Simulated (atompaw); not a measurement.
## Pseudopotential generation for chlorine: PAW (atompaw), PBEsol, non-relativistic.

Input for atompaw 4.2.0.5:

```
Cl 17
GGA-PBESOL loggrid 1500 logderivrange -4 5 226
3 3 0 0 0 0
3 0 1.5
3 1 5.5
0 0 0
c
c
v
c
v
1
1.45 1.30 1.20 1.15
y
-1.15
n
y
-0.2
n
custom rrkj gramschmidtortho besselshape
2 0.5 vpsmatchnc
1.45
1.45
1.45
1.35
PWSCFOUT
UPFDX 0.0125d0 UPFXMIN -7.d0 UPFZMESH 17.d0
END
```

Command:

```bash
atompaw < Cl.input > Cl.log
```

Output (summary file):

```
Completed calculations for Cl (AE)

 Exchange-correlation type: GGA, Perdew-Burke-Ernzerhof modified (PBEsol)

 Radial integration grid is logarithmic
 r0 =   4.7245608E-04 h =   8.0317534E-03   n =      1500 rmax =   8.0000000E+01

 Non-relativistic calculation

 AEatom converged in  33 iterations
   nz     =  17.00
   delta  =       9.037099081628E-17

 All Electron Orbital energies:
  n  l      occupancy      energy
  1  0      2.0000000E+00 -2.0114431E+02
  2  0      2.0000000E+00 -1.8458829E+01
  3  0      1.5000000E+00 -1.5273755E+00
  2  1      6.0000000E+00 -1.4113258E+01
  3  1      5.5000000E+00 -6.5023676E-01

 Total energy
   Total                    :     -918.11318302335440

 ---
 Completed calculations for Cl (SC)

 Exchange-correlation type: GGA, Perdew-Burke-Ernzerhof modified (PBEsol)

 Radial integration grid is logarithmic
 r0 =   4.7245608E-04 h =   8.0317534E-03   n =      1500 rmax =   8.0000000E+01

 Non-relativistic calculation

 SCatom converged in   1 iterations
   nz     =  17.00
   delta  =       1.093335174495E-18

 Valence Electron Orbital energies:
  n  l      occupancy      energy
   3  0      1.5000000E+00 -1.5273755E+00
   3  1      5.5000000E+00 -6.5023676E-01

 Total energy
   Total                    :     -918.11318302317602
   Valence                  :      -77.09818087739976

 PAW parameters:
       lmax =            1
         rc =    1.4533374138829673
        irc =         1001
   rc_shape =    1.3091970412564662
    rc_vloc =    1.2081210351370388
    rc_core =    1.1512593861106477
   Vloc: VPS match (norm-conservation) with l= 2;e=   5.0000E-01
   Projector type: RRKJ pseudization + Gram-Schmidt ortho.
   Bessel compensation charge shape zeroed at   1.3092E+00

 Number of basis functions     4
 No.   n  nodes  l      Energy         Cp coeff         Occ
  1    3    2    0   -0.1527376E+01  0.1000000E+01  0.1500000E+01
  2  999    3    0   -0.1150000E+01  0.1451933E-03  0.0000000E+00
  3    3    1    1   -0.6502368E+00  0.1000000E+01  0.5500000E+01
  4  999    2    1   -0.2000000E+00  0.1317945E-02  0.0000000E+00

 Eigenvalues of overlap operator (in the basis of projectors):
    1        1.72292286E-01
    2        8.02424513E-01
    3        1.10394781E+00
    4        4.68290472E+01

 Orbital leakage outside PAW augmentation regions
   orb  is_core?  %out_of_sphere
   1 0    T           0.00
   2 0    T           0.03
   3 0    F          50.48
   2 1    T           0.05
   3 1    F          64.23

 Summary of PAW energies
   Total valence energy     :    -77.07825536314022
   Smooth energy            :     36.83856096261697
   One center               :   -113.91681632575718
   Smooth kinetic           :     12.43107906559463
   Vloc energy              :     -3.57036225486742
   Smooth exch-corr         :     -7.04365395891609
   One-center xc            :    -47.42075712882995
```

Note: ghost state, extra bound levels that the all-electron valence spectrum of the same l lacks: s at -70.5 eV. A true bound ghost makes a file unfit for plane-wave use.

The run took about 0.31 s on one core of a shared server CPU.
